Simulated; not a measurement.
Results of a calculation; reference values are marked as such.
No38+, configuration [Kr] 4d10 4f14 5s2 5p2 (the NIST ground configuration). Code: a radial shooting solver on a logarithmic mesh with Libxc functionals. Model: scalar-relativistic Kohn-Sham, LB94 model potential, spin-polarised, spherical densities, finite nucleus; open shells are filled with parallel spins first (spin-orbit coupling, left out, can overturn this in heavy ions); Fermi nuclear charge, rms radius 5.9 fm (estimated from 0.836 A^(1/3) + 0.57 fm).

Unscreened Slater integrals over Kohn-Sham orbitals (hartree). They are taken over the spin-up orbitals. Empty in this configuration: 5d.

integral,value
"F0(5p,5p)",1.6215
"F2(5p,5p)",0.86753
"F0(5p,5s)",1.6893
"G1(5p,5s)",1.1027
"F0(5p,4f)",1.9758
"F2(5p,4f)",0.66388
"G2(5p,4f)",0.19653
"G4(5p,4f)",0.18779
"F0(5p,4d)",1.9582
"F2(5p,4d)",0.68847
"G1(5p,4d)",0.19501
"G3(5p,4d)",0.20058
"F0(5p,5d)",1.5699
"F2(5p,5d)",0.82670
"G1(5p,5d)",1.0459
"G3(5p,5d)",0.66843
"F0(5s,5s)",1.7723
"F0(5s,4f)",2.1182
"G3(5s,4f)",0.24726
"F0(5s,4d)",2.0975
"G2(5s,4d)",0.26607
"F0(5s,5d)",1.6289
"G2(5s,5d)",0.76116
"F0(4f,4f)",3.1851
"F2(4f,4f)",1.6761
"F4(4f,4f)",1.0907
"F6(4f,4f)",0.79698
"F0(4f,4d)",3.0613
"F2(4f,4d)",1.5246
"F4(4f,4d)",0.98914
"G1(4f,4d)",1.6098
"G3(4f,4d)",1.0932
"G5(4f,4d)",0.79778
"F0(4f,5d)",1.8894
"F2(4f,5d)",0.60035
"F4(4f,5d)",0.31106
"G1(4f,5d)",0.17132
"G3(4f,5d)",0.18761
"G5(4f,5d)",0.16048
"F0(4d,4d)",2.9976
"F2(4d,4d)",1.5289
"F4(4d,4d)",1.0363
"F0(4d,5d)",1.8730
"F2(4d,5d)",0.62178
"F4(4d,5d)",0.32454
"G0(4d,5d)",0.15474
"G2(4d,5d)",0.19465
"G4(4d,5d)",0.16841
"F0(5d,5d)",1.5253
"F2(5d,5d)",0.80160
"F4(5d,5d)",0.55707

Derived for the open shells (J is the average intra-shell exchange parameter used in DFT+U). 5p: J = F2/5 = 0.1735 hartree.

Cost: the run behind this took 0.36 s of wall time on one thread (processor not recorded).
